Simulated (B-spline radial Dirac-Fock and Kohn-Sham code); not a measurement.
# Ionisation of each subshell: Ra⁷⁰⁺

System: the Ra⁷⁰⁺ ion, configuration [Ne] 3s2 3p6; nuclear rms radius 5.7211 fm (A = 226).

The run's input, task.json:

```json
{"items": [{
  "Z": 88,
  "q": 70,
  "cfg": [[1, 0, 2], [2, 0, 2], [2, 1, 6], [3, 0, 2], [3, 1, 6]],
  "A": 226,
  "rrms": 5.7211,
  "do": ["binding"]
}]}
```

Command: `python xray_run.py task.json out`

Method: Dirac-Fock (average of configuration) total-energy differences with a finite nucleus, the Breit interaction including its frequency dependence, and self-energy and vacuum-polarisation corrections. Computed with a radial atomic solver. Correlation energy is missing from these numbers. Energies are counted from the vacuum level.

All terms are in eV, carry their sign (relaxation lowers the binding energy) and add up to the binding energy; ⟨r⟩ is the mean radius of the orbital in the initial state.

```
subshell  −ε (Koopmans)  relaxation    Gaunt  retardation      QED  binding energy  ⟨r⟩ (bohr)
      1s       110533.8      -39.49  -458.70        44.36  -219.12        109860.9       0.015
      2s        25091.7       -8.95   -54.38         3.97   -36.01         24996.4       0.060
   2p1/2        24392.2      -12.17   -87.50         7.27    -2.34         24297.4       0.049
   2p3/2        21261.3       -9.17   -55.25        12.22    -4.71         21204.3       0.058
      3s         9855.3       -1.14   -13.35         1.33    -9.66          9832.5       0.148
   3p1/2         9569.9       -1.47   -21.73         2.15    -1.05          9547.8       0.139
   3p3/2         8745.4       -1.09   -14.13         3.70    -1.57          8732.3       0.153
```

For the deepest level, K (1s), the Breit terms make up -0.377 % of the binding energy, QED -0.199 % and orbital relaxation -0.036 %.

Spin-orbit splittings: 2p 3093.1 eV, 3p 815.6 eV.

Going to the tabulated ground configuration of the next ion removes an electron from M3 (3p3/2), computed at 8732.3 eV. NIST lists 8730 ± 60 eV as the ionisation energy of this species (theoretical), -2.26 eV from the computed value, within the stated uncertainty.
